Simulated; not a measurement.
`[SiH3][SiH](Br)Br` + `N=C(O)F` → `O/C(F)=N/[SiH3]` + `Br[SiH2]Br` at 700 K and 1 bar (cleavage of the Si–Si bond).

Isolated molecules relaxed with PBE0-D4/def2-TZVP; ΔE leaves out vibrations. CCSD(T)/CBS adds triple-zeta CCSD(T) − MP2 to the extrapolated MP2 energy (def2 sets, frozen cores). For Br outer-core shells are correlated without core-valence functions, which leaves a few kJ/mol of doubt a bond. Scalar relativity is left out up to krypton. Each species was taken in one conformer, which may not be the lowest.

```tsv
species	CCSD(T)/CBS energy (Eh)	H − E (kJ/mol)	S (J/(mol·K))
`[SiH3][SiH](Br)Br`	-5727.28842	168.7	486.6
`N=C(O)F`	-268.91127	146.3	333.9
`O/C(F)=N/[SiH3]`	-559.20990	211.6	435.0
`Br[SiH2]Br`	-5437.00625	97.1	376.7
```

H − E and S are ideal-gas, rigid-rotor, harmonic terms from PBE0-D4/def2-TZVP, for one conformer and one mirror image of each species. 1 Eh = 2625.50 kJ/mol, R = 8.31446 J/(mol·K).

Question: By hand: ΔE, ΔH, ΔS and ΔG.

Answer: ΔE = (-559.20990) + (-5437.00625) − (-5727.28842) − (-268.91127) = -0.01646 Eh = -43.2 kJ/mol. Δ(H − E) = 211.6 + 97.1 − 168.7 − 146.3 = -6.3, so ΔH = -49.5 kJ/mol. ΔS = 435.0 + 376.7 − 486.6 − 333.9 = -8.8 J/(mol·K). ΔG = -49.5 − 700 × (-8.8)/1000 = -43.3 kJ/mol.

Question: By hand: the equilibrium constant, and the temperature at which ΔG would vanish if ΔH and ΔS stayed fixed.

Answer: log₁₀ K = −ΔG/(RT ln 10) = 3.2. ΔG = 0 at ΔH/ΔS = 5625 K, far beyond where these terms or the molecules hold.

The number of gas molecules stays the same, so ΔS is small and ΔH decides. A doubt of 5 kJ/mol in ΔE shifts log₁₀ K by 0.4 here. Other conformers and mirror images would add mixing entropy, several J/(mol·K) or more a flexible species. Modes under 60 cm⁻¹, often nearly free rotors, make the harmonic entropy too high. These are equilibria of isolated gas molecules and say nothing of rates. Largest T1 diagnostic: 0.013 (customary marks: 0.02 for closed shells, 0.045 for open ones).

Wall times of runs on species here (5 to 9 atoms): PBE0-D4/def2-TZVP relaxation (4 runs), 11 s to 2.5 min each; PBE0-D4/def2-TZVP vibrational analysis (4 runs), 32 s to 3.1 min each. They ran on 2 to 4 threads of various AMD EPYC, Arm Neoverse and Intel Xeon processors. The hosts were shared with other jobs. The program was a development build.
